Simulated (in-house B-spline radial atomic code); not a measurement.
Whole-atom quantities along the 8-electron series, configuration [He] 2s2 2p4. Computed with an all-electron radial atomic-structure program (B-spline basis): non-relativistic Hartree-Fock, average of the configuration, point nuclei.

This level leaves out relativity, spin-orbit splitting included, which matters for heavy ions.

| ion | Z | E/Z² (Eh) | Σ<r²> (bohr²) | n(0)/Z³ (bohr⁻³) | Lamb diamagnetic shielding (ppm) | repulsion over attraction |
| --- | --- | --- | --- | --- | --- | --- |
| Pt70+ | 78 | -1.6785 | 0.037535 | 0.70229 | 4745.18 | 0.020475 |
| Au71+ | 79 | -1.6794 | 0.036551 | 0.70246 | 4807.3 | 0.020219 |
| Hg72+ | 80 | ? | ? | ? | ? | ? |
| Tl73+ | 81 | -1.6811 | 0.034695 | 0.70279 | 4931.56 | 0.019728 |
| Pb74+ | 82 | -1.682 | 0.03382 | 0.70295 | 4993.68 | 0.01949 |
| Bi75+ | 83 | -1.6828 | 0.032977 | 0.70311 | 5055.81 | 0.019259 |
| Po76+ | 84 | ? | ? | ? | ? | ? |
| At77+ | 85 | -1.6843 | 0.031384 | 0.70341 | 5180.06 | 0.018812 |
| Rn78+ | 86 | ? | ? | ? | ? | ? |
| Fr79+ | 87 | -1.6858 | 0.029903 | 0.7037 | 5304.32 | 0.018386 |
| Ra80+ | 88 | -1.6865 | 0.029202 | 0.70383 | 5366.44 | 0.01818 |
| Ac81+ | 89 | -1.6872 | 0.028525 | 0.70397 | 5428.57 | 0.017978 |

Fill in the row of Hg72+.

E/Z² (Eh): -1.6803; Σ<r²> (bohr²): 0.035605; n(0)/Z³ (bohr⁻³): 0.70263; Lamb diamagnetic shielding (ppm): 4869.43; repulsion over attraction: 0.01997.

Fill in the row of Po76+.

E/Z² (Eh): -1.6836; Σ<r²> (bohr²): 0.032166; n(0)/Z³ (bohr⁻³): 0.70326; Lamb diamagnetic shielding (ppm): 5117.94; repulsion over attraction: 0.019033.

Fill in the row of Rn78+.

E/Z² (Eh): -1.6851; Σ<r²> (bohr²): 0.03063; n(0)/Z³ (bohr⁻³): 0.70355; Lamb diamagnetic shielding (ppm): 5242.19; repulsion over attraction: 0.018596.

With what power of Z does the column «Σ<r²> (bohr²)» change over this range?

A fit of the logarithm of its size against log Z from Z = 78 to 89 has slope -2.08. Unscreened non-relativistic hydrogenic orbitals would give -2.

Timing: 12 timed runs behind this took 0.02 to 0.08 s of wall time each (median 0.04 s), on one thread (processor not recorded).
